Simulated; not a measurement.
Species: Ar4+. Configuration: [Ne] 3s2 3p1.5 4s0.5 (fractional occupations, a model configuration). All-electron calculation, Dirac Kohn-Sham, exchange-only LDA, spin-unpolarised, spherical densities, point nucleus; open shells are shared between the two j in proportion to 2j + 1. Program: a radial shooting solver on a logarithmic mesh with Libxc functionals.

Spin-orbit splittings of the eigenvalues, e(l+1/2) - e(l-1/2), with zeta = 2 splitting/(2l+1) and mean radii in bohr:

shell  occ.  splitting (eV)  zeta (eV)  <r> j=l-1/2  <r> j=l+1/2
2p        6           2.251      1.501       0.3737       0.3761
3p      1.5          0.2891     0.1927        1.318        1.323
3d        0         0.02383   0.009532        1.463        1.464
4p        0         0.07307    0.04871        3.061        3.069

The calculation behind this needed 0.11 s of wall time on one thread (processor not recorded).
